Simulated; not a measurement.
Reaction (hydrogenolysis of the Si–Cl bond): `CO[SiH](Cl)OC` + H₂ → `CO[SiH2]OC` + HCl

Gas-phase electronic energies from the program, PBE0-D4/def2-TZVP geometries. CBS: MP2 limit from def2 TZ/QZ plus the TZ coupled-cluster correction, frozen cores. This one scheme is used for every species. Functionals use def2-TZVPP. B3LYP here is the variant with VWN-RPA as its local correlation; programs differ in this. Each species was taken in one conformer, which may not be the lowest.

`CO[SiH](Cl)OC`:

```xyz
13

C    -1.550    0.757    2.006
O    -1.029    0.780    0.695
Si    0.232   -0.087    0.174
Cl   -0.088   -2.093    0.512
O     0.337    0.209   -1.412
C     1.249   -0.406   -2.296
H    -0.794    1.050    2.743
H    -1.927   -0.237    2.262
H    -2.374    1.470    2.051
H     1.481    0.245    0.893
H     1.111    0.039   -3.282
H     2.286   -0.243   -1.981
H     1.066   -1.482   -2.364
```

H₂:

```xyz
2

H     0.326   -0.182   -0.007
H    -0.326    0.182    0.007
```

`CO[SiH2]OC`:

```xyz
13

C    -0.294    1.104   -1.806
O    -0.590    1.190   -0.430
Si   -1.068   -0.089    0.472
O     0.089   -1.232    0.651
C     1.284   -1.022    1.368
H    -1.055    0.531   -2.348
H    -0.265    2.115   -2.215
H     0.679    0.631   -1.972
H    -1.423    0.499    1.786
H    -2.188   -0.799   -0.191
H     1.745   -1.993    1.561
H     1.098   -0.528    2.329
H     1.987   -0.409    0.795
```

HCl:

Cartesian coordinates in Å:
```
Cl -0.190 0.081 -0.605
H 0.190 -0.081 0.605
```

| species | B3LYP energy (Eh) |
| --- | --- |
| `CO[SiH](Cl)OC` | -980.85687 |
| H₂ | -1.18000 |
| `CO[SiH2]OC` | -521.16929 |
| HCl | -460.83627 |

Q: Work out ΔE.

A: ΔE = (-521.16929) + (-460.83627) − (-980.85687) − (-1.18000) = 0.03131 Eh = +0.85 eV. CCSD(T)/CBS gives +0.96 eV.

Largest T1 diagnostic among the species: 0.011.

The D4 term adds +0.10 eV with B3LYP and +0.05 eV with PBE0; it sums over pairs of atoms, weighted by their polarisabilities, and B3LYP, whose exchange is more repulsive, gets the larger term. In def2-TZVPP, CCSD(T) changes the Hartree–Fock value by +0.08 eV (the triples alone add +0.04 eV) and MP2 changes it by +0.18 eV.

Wall-clock times of runs on species here (2 to 13 atoms): PBE0-D4/def2-TZVP vibrational analysis (3 runs), 0.15 s to 3.4 min each on 2 to 4 threads; PBE0-D4/def2-TZVPP single point (4 runs), 0.05 to 14 s each on 2 to 4 threads, plus one NVIDIA H100 GPU for one of the runs; CCSD(T)/def2-TZVPP single point (4 runs), 0.1 s to 2.5 min each on 2 to 4 threads, plus one NVIDIA H100 GPU for one of the runs; PBE0-D4/def2-TZVP relaxation (4 runs), 0.15 to 53 s each on 2 to 4 threads, plus one NVIDIA H100 GPU for one of the runs. They ran on AMD EPYC 7R13 or Intel Xeon Platinum 8259CL (where recorded). Some hosts and some GPUs were shared, so the times are rough. The program was a development build.
